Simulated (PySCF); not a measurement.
# Mt⁸⁷⁺: ionisation energy

Mt⁸⁷⁺ [Ar] 3d4 [3d3/2^4, M_J = 0] → Mt⁸⁸⁺ [Ar] 3d3 [3d3/2^3, M_J = 3/2], as a difference of total energies. All numbers are calculated (PySCF 2.14, the two-component X2C-1e Hamiltonian, in an uncontracted even-tempered set (14 s from 39 bohr⁻², ratio 2.8; 13 p from 51 bohr⁻², ratio 2.8; 8 d from 51 bohr⁻², ratio 2.8; 3 f from 160 bohr⁻², ratio 3)). Correlated levels: [Ne] frozen; the 58 highest virtual spinors dropped. "Screened" scales the spin-orbit matrix elements by Boettger's factors to mimic the two-electron term; Breit and QED terms are absent.

```csv
method,ionisation energy (eV)
GHF (spin-free),12966.5
GMP2 (spin-free),12966.7
GHF (screened spin-orbit),13216.4
GMP2 (screened spin-orbit),13217.4
```

Breit and QED terms and the two-electron picture change are absent.

The spin-free rows relax to the high-spin LS determinant and lack the spin-orbit shift.

The labels give the starting determinants; with spin-orbit coupling the two ends relaxed to ⟨J²⟩ = 0.00, ⟨L²⟩ = 2.78, ⟨S²⟩ = 2.78 and ⟨J²⟩ = 3.75, ⟨L²⟩ = 7.67, ⟨S²⟩ = 2.35.

For comparison: 13200 ± 250 eV (theoretical estimate listed by NIST; NIST Atomic Spectra Database, ionization energies).
